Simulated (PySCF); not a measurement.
## Cost of response and excited-state runs on `CCCC[P@](C)(=O)CC`, C7H17OP

Geometry (Å), atoms numbered from 1 in this order:
```xyz
26

C     4.116    0.109    0.009
C     2.822    0.112    0.814
C     1.593    0.100   -0.092
C     0.292    0.092    0.700
P    -1.136    0.268   -0.454
C    -1.254   -1.329   -1.351
O    -1.025    1.423   -1.355
C    -2.615    0.339    0.651
C    -3.876    0.522   -0.178
H     4.978    0.110    0.672
H     4.169    0.989   -0.627
H     4.170   -0.774   -0.624
H     2.791    0.998    1.452
H     2.797   -0.766    1.466
H     1.598    0.982   -0.737
H     1.634   -0.781   -0.738
H     0.195   -0.814    1.298
H     0.260    0.955    1.372
H    -1.309   -2.177   -0.677
H    -0.382   -1.416   -1.995
H    -2.139   -1.294   -1.983
H    -2.671   -0.551    1.277
H    -2.464    1.210    1.295
H    -3.721    1.323   -0.899
H    -4.121   -0.388   -0.723
H    -4.723    0.780    0.455
```

PySCF with density fitting, on 1 thread of an Arm Neoverse V1, shared host. Command: `OMP_NUM_THREADS=1 python excited_run.py task.json out`

(1) How long does this run take, and how much memory?
- vibronic structure, PBE/def2-SV(P); full response

Results:

(1) 
| run | level | basis functions | wall time | peak memory (GiB) |
| --- | --- | --- | --- | --- |
| vibronic structure | PBE/def2-SV(P) | 164 | 68 s | 0.83 |

Times from a shared host are rough.
